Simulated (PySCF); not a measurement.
# Telling isomers of C₅H₁₀Si₂ apart by NMR

PySCF 2.14 calculation with PBE0/pcSseg-1 with gauge-including orbitals and structure optimised with GFN2-xTB; rapidly exchanging positions averaged, no solvent model, a single conformation, no relativistic terms.

Scale: TMS for $^{1}$H (31.72 ppm), $^{13}$C (186.93 ppm) (reference shieldings calculated alike). Where no couplings were computed, multiplicities follow the n + 1 count of equivalent neighbours, and m marks all less simple cases (inequivalent or close neighbours, rings, F or P nearby). Shifts are as computed. Against solution values, carbons near 30 ppm lie about +3 ppm off and those near 130 ppm about +5 ppm (rms about the fit 2.1 ppm; single classes can miss by 10 ppm). Of 1328 compounds with measured shifts, 309 miss one by over three times the rms of a fit or turn the order of signals round; such compounds aren't used in these exercises. Signals without a measured value on file couldn't be tested in this way; 1H shifts scatter by 0.2 ppm about their fit, and single ones miss by 0.5 ppm.

(1) Tabulate the signals of `C=C1C=CC[Si@H]1[SiH3]`, `CC#CC1[SiH2]C[SiH2]1` and their relative energies.

(2) What is the quickest way to tell C=C1C=CC[Si@H]1[SiH3] from CC#CC1[SiH2]C[SiH2]1?

Answers

(1) 
```tsv
SMILES	carbon types	δC	δH	E rel. (kcal/mol)
C=C1C=CC[Si@H]1[SiH3]	1×C 2×CH 2×CH2	157.1, 147.4, 146.6, 130.4, 20.4	6.58 (d, 1H), 6.41 (m, 1H), 6.19 (br s, 1H), 5.68 (br s, 1H), 4.74 (m, 1H), 3.44 (d, 3H), 2.12 (m, 1H), 1.88 (m, 1H)	0.0
CC#CC1[SiH2]C[SiH2]1	2×C 1×CH 1×CH2 1×CH3	84.7, 80.6, 6.6, 5.4, -7.8	5.05 (m, 2H), 4.85 (m, 2H), 2.28 (m, 1H), 1.97 (s, 3H), 0.58 (m, 1H), 0.54 (m, 1H)	17.1
```

Energies are electronic energies at PBE0/pcSseg-1 on these geometries, without zero-point or thermal terms, each for the one conformer computed, which needn't be the lowest.

(2) Both give the same number of carbon signals, but DEPT or the intensities differ. The first has a fully substituted alkene carbon (C) at 157.1 ppm, the second an alkyne carbon (C) at 84.7 ppm. In the proton spectra the most deshielded non-exchanging signals are 6.58 (d, 1H) and 5.05 (m, 2H).

Of two timed runs behind this (PBE0/pcSseg-1 NMR shielding; inputs of 17 atoms), the shorter took 26 s of wall time and the longer 39 s, on one thread of Arm Neoverse V2 (where recorded). Some hosts were shared with other jobs, which can slow a run.
